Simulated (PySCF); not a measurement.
## Trend along the sixth-period p block: MBr molecules

CCSD(T) with triple-zeta basis sets in PySCF, for the lowest determinant that a PBE0 search found; no spin–orbit coupling. De refers to high-spin ground-configuration atoms.

```csv
M,basis,"reference, frozen orbitals",state (unpaired electrons),Re (Å),ωe (cm⁻¹),De (eV)
Tl,x2c-TZVPPall,"RHF, 43",singlet (closed shell),2.648,192,3.93
Pb,def2-TZVPP,"UHF, 13",doublet (π ↑),2.614,213,3.27
Bi,def2-TZVPP,"UHF, 13",triplet (π ↑↑),2.592,225,2.47
At,x2c-TZVPPall,"RHF, 43",singlet (closed shell),2.575,239,1.94
```

The shortest bond is that of AtBr (2.575 Å), the longest that of TlBr (2.648 Å). TlBr is bound most strongly (3.93 eV) and AtBr least (1.94 eV).

The rows differ in basis set, which adds steps of its own.

Relativity is treated differently too: Tl spin-free X2C; Pb scalar-relativistic core potentials; Bi scalar-relativistic core potentials; At spin-free X2C.

The state changes along the series, so neighbouring rows are not always alike in their bonding.

Correlated steps freeze the inner cores (13 to 43 orbitals); shallow outer-core shells are correlated. Spin–orbit coupling is left out, which matters for elements this heavy, above all for dissociation energies. Where the molecule has an RHF reference, its open-shell atoms are computed with UHF. States were picked by a PBE0 search and need not be the measured ground states.
